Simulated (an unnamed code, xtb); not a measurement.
# Ranking isomers of CH11OPSi3

5 gas-phase structures of CH11OPSi3, from a drawn sample of its isomers (lower ones may exist). Each was relaxed with GFN2-xTB; where two conformers were screened, the lower at r2SCAN-D4/def2-SVP//GFN2-xTB is listed:

A. `C[Si@@H](P)O[SiH2][SiH3]`, a singlet
B. `C[Si@@H](O[SiH3])P[SiH3]`, a singlet
C. `C[SiH2][Si@H](P)O[SiH3]`, a singlet
D. `C[SiH2][SiH2]O[SiH2]P`, a singlet
E. `C[SiH2]P[SiH2]O[SiH3]`, a singlet

Q: Make a reasoned guess at their ranking by r2SCAN-D4/def2-SVP//GFN2-xTB single-point energy.

A: Calculated order at r2SCAN-D4/def2-SVP//GFN2-xTB: B (0.0), E (13.5), A (39.3), C (49.9), D (50.4) kJ/mol. Less than 1 kcal/mol parts C and D, so the order within that pair means little.

Energies above the lowest of each column, in kJ/mol; the last columns are at r2SCAN-D4/def2-SVP geometries:

| structure | GFN2-xTB | HF/STO-3G | r2SCAN-D4/def2-SVP//GFN2-xTB | r2SCAN-D4/def2-SVP | CCSD(T)/def2-SVP + ΔMP2/def2-TZVPP |
| --- | --- | --- | --- | --- | --- |
| B | 8.2 | 0.0 | 0.0 | 0.0 | 0.0 |
| E | 0.0 | 11.1 | 13.5 | 11.6 | 9.6 |
| A | 69.5 | 15.0 | 39.3 | 32.7 | 37.6 |
| C | 60.2 | 25.3 | 49.9 | 44.8 | 45.4 |
| D | 70.7 | 31.2 | 50.4 | 44.0 | 47.0 |

CCSD(T)/def2-SVP + ΔMP2/def2-TZVPP puts B lowest; GFN2-xTB picks E. Flexible structures stand in one conformer each, not always the lowest. ΔMP2 is the change of the MP2 energy from the smaller to the larger basis.

Over these structures GFN2-xTB departs from r2SCAN-D4/def2-SVP//GFN2-xTB by 11.3 kJ/mol on average once a common shift is removed. The r2SCAN-D4/def2-SVP//GFN2-xTB energy: about 2.4 s on a shared host (unnamed code, xtb 6.7.1).

Hardware used for the timed runs behind this: 4 threads of Arm Neoverse V1. The machines were shared with other jobs. The unnamed code was a development build.
